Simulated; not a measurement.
The multiplicity was assumed; other spin states weren't computed.

Cartesian coordinates (Å):
```xyz
21

Ni     0.0004    -0.0001     0.0000
N      2.0851    -0.0531    -0.0048
H      2.4788     0.9015     0.0385
H      2.5167    -0.5695     0.7785
H      2.4915    -0.4842    -0.8507
N     -2.0845     0.0535    -0.0006
H     -2.4788    -0.9013    -0.0328
H     -2.4999     0.4995     0.8331
H     -2.5071     0.5565    -0.7973
O      0.1541     2.1103     0.0277
H     -0.1117     2.5882     0.8395
H     -0.0597     2.7156    -0.7109
O     -0.1533    -2.1108    -0.0256
H      0.1396    -2.5994    -0.8214
H      0.0319    -2.7080     0.7272
O     -0.0262     0.1410     2.1234
H      0.7371     0.3691     2.6914
H     -0.6686    -0.2855     2.7259
O      0.0294    -0.1380    -2.1237
H     -0.7206    -0.4096    -2.6904
H      0.6458     0.3244    -2.7271
```
Charge +2, spin multiplicity 3.

Question: Estimate the total energy, charge on the central atom (Mulliken) and highest occupied spin orbital that the program with PBE0-D3(BJ)/def2-TZVP // PBE-D3(BJ)/def2-SVP returns for this input.

Answer: 
```yaml
total_energy: -1926.2437 Ha
charge on the central atom (Mulliken): 0.72 e
highest_occupied_spin_orbital: -16.11 eV
```
